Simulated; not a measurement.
Born–Oppenheimer molecular dynamics of AlH₄NSSi (8 atoms, charge 0, multiplicity 1). It starts from a relaxed structure.

These are results of RKS CAM-B3LYP/STO-3G, not measurements.

- ensemble: NVT, Langevin thermostat
- time step: 0.25 fs
- steps asked: 266
- set temperature: 200 K
- friction: 0.02 /fs
- seed: 558698

Frames 0.25 fs apart, positions in Å.

Velocities at 35.0 fs (Å/ps):

```
N -0.28 -1.20 -1.80
Al -2.69 3.93 -2.19
Si -2.62 2.23 -0.47
S -0.67 -0.34 -0.17
H -5.83 -2.04 2.68
H -24.97 6.31 0.12
H -14.02 -15.38 -8.46
H 14.48 9.04 10.67
```

```xyz
8
Properties=species:S:1:pos:R:3 time_fs=35.0 energy_less_start_eV=0.124 T=140
N -1.220 1.751 -0.176
Al -0.278 0.316 -0.370
Si 1.047 -1.233 0.521
S -0.102 -1.486 -1.361
H -0.806 2.494 0.416
H -1.901 2.168 -0.850
H 2.501 -1.403 0.228
H 0.723 -2.252 1.493
8
Properties=species:S:1:pos:R:3 time_fs=35.2 energy_less_start_eV=0.125 T=140
N -1.220 1.750 -0.176
Al -0.279 0.317 -0.371
Si 1.047 -1.232 0.521
S -0.103 -1.487 -1.361
H -0.808 2.494 0.417
H -1.907 2.169 -0.850
H 2.497 -1.407 0.227
H 0.727 -2.250 1.495
8
Properties=species:S:1:pos:R:3 time_fs=35.5 energy_less_start_eV=0.126 T=138
N -1.220 1.750 -0.177
Al -0.279 0.318 -0.371
Si 1.046 -1.232 0.521
S -0.103 -1.487 -1.361
H -0.810 2.494 0.418
H -1.913 2.170 -0.850
H 2.492 -1.410 0.225
H 0.731 -2.247 1.497
8
Properties=species:S:1:pos:R:3 time_fs=35.8 energy_less_start_eV=0.128 T=129
N -1.220 1.750 -0.177
Al -0.280 0.319 -0.372
Si 1.046 -1.231 0.521
S -0.103 -1.487 -1.361
H -0.812 2.494 0.420
H -1.919 2.170 -0.850
H 2.487 -1.413 0.224
H 0.735 -2.244 1.500
8
Properties=species:S:1:pos:R:3 time_fs=36.0 energy_less_start_eV=0.130 T=126
N -1.220 1.750 -0.177
Al -0.281 0.320 -0.373
Si 1.045 -1.231 0.520
S -0.103 -1.487 -1.361
H -0.815 2.495 0.421
H -1.924 2.171 -0.850
H 2.482 -1.415 0.222
H 0.738 -2.241 1.502
8
Properties=species:S:1:pos:R:3 time_fs=36.2 energy_less_start_eV=0.131 T=130
N -1.220 1.749 -0.178
Al -0.281 0.321 -0.373
Si 1.045 -1.230 0.520
S -0.103 -1.487 -1.361
H -0.818 2.495 0.422
H -1.929 2.171 -0.849
H 2.477 -1.418 0.221
H 0.741 -2.239 1.504
8
Properties=species:S:1:pos:R:3 time_fs=36.5 energy_less_start_eV=0.131 T=118
N -1.221 1.749 -0.178
Al -0.282 0.321 -0.374
Si 1.044 -1.230 0.520
S -0.103 -1.487 -1.361
H -0.821 2.497 0.423
H -1.933 2.171 -0.847
H 2.471 -1.420 0.220
H 0.744 -2.236 1.506
8
Properties=species:S:1:pos:R:3 time_fs=36.8 energy_less_start_eV=0.130 T=111
N -1.221 1.748 -0.178
Al -0.283 0.322 -0.374
Si 1.044 -1.230 0.519
S -0.103 -1.488 -1.361
H -0.824 2.498 0.424
H -1.937 2.171 -0.845
H 2.464 -1.422 0.218
H 0.746 -2.235 1.508
8
Properties=species:S:1:pos:R:3 time_fs=37.0 energy_less_start_eV=0.128 T=114
N -1.221 1.748 -0.179
Al -0.283 0.323 -0.374
Si 1.044 -1.229 0.519
S -0.103 -1.488 -1.361
H -0.828 2.499 0.425
H -1.940 2.171 -0.842
H 2.457 -1.424 0.217
H 0.748 -2.233 1.509
8
Properties=species:S:1:pos:R:3 time_fs=37.2 energy_less_start_eV=0.125 T=117
N -1.221 1.748 -0.179
Al -0.283 0.324 -0.375
Si 1.044 -1.229 0.519
S -0.104 -1.488 -1.361
H -0.832 2.501 0.426
H -1.943 2.170 -0.839
H 2.450 -1.426 0.216
H 0.749 -2.231 1.511
8
Properties=species:S:1:pos:R:3 time_fs=37.5 energy_less_start_eV=0.123 T=124
N -1.221 1.748 -0.180
Al -0.284 0.324 -0.375
Si 1.043 -1.228 0.518
S -0.104 -1.488 -1.361
H -0.838 2.503 0.426
H -1.946 2.169 -0.835
H 2.443 -1.427 0.215
H 0.751 -2.229 1.513
8
Properties=species:S:1:pos:R:3 time_fs=37.8 energy_less_start_eV=0.121 T=139
N -1.222 1.747 -0.180
Al -0.284 0.325 -0.376
Si 1.043 -1.228 0.518
S -0.104 -1.488 -1.361
H -0.843 2.504 0.426
H -1.949 2.167 -0.831
H 2.437 -1.428 0.213
H 0.752 -2.227 1.514
```

Of the whole run (66 fs, mean temperature of the second half 150 K): The mean temperature of the second half is 25 % below the set value. A run of 0.067 ps of so small a system gives no equilibrium averages. Limits of this set-up: minimal basis.

The run took 4.9 min on 1 thread of Arm Neoverse V2, with other jobs on the host, peak memory 0.089 GiB.
